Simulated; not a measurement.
Results at the PBE0-D4/def2-TZVP geometry: size of the dipole moment (PBE/def2-TZVPP) 1.62 D; LUMO energy (B3LYP/def2-TZVPP) -3.00 eV; HOMO–LUMO gap (ωB97M-V/def2-TZVPP) 11.79 eV.

Question: Which molecule gave them?
A. `BF`
B. `BC(F)(F)F`
C. `CCB(S)O[SiH3]`
D. `CB(Cl)[SeH]`

Answer: B. The others give `CCB(S)O[SiH3]`: 0.62, -0.30, 11.38; `BF`: 0.59, -1.45, 12.48; `CB(Cl)[SeH]`: 1.70, -1.17, 10.72.

B3LYP here is the variant with VWN-RPA as its local correlation; programs differ in this.

Wall times of runs on species here: PBE0-D4/def2-TZVP vibrational analysis (3 runs), 2.1 to 99 s each. They ran on 2 to 4 threads of Arm Neoverse V1 (where recorded). Some shared hosts; development build.
